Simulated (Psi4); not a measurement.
Cl2Hg (SMILES [Cl][Hg][Cl]), singlet, geometry from GFN2-xTB (such geometries of metal compounds can be far from the true shape) (core potentials on Hg).

Psi4 was given this input:
```
memory 2 GB

molecule mol {
0 1
  Hg    0.000000    0.000000    0.000000
  Cl    0.000000    0.000000    2.301269
  Cl   -0.000000   -0.000000   -2.301269
}

set basis def2-svp
set reference rks

energy('m06-2x')
print_variables()
```

**Question.** What does this run give for the dipole moment, number of basis functions, total energy, nuclear repulsion energy?

**Answer.** 
```yaml
dipole_moment: 0.00 D
number_of_basis_functions: 68
total_energy: -1073.509653 Ha
nuclear_repulsion_energy: 189.5939 Eh
```
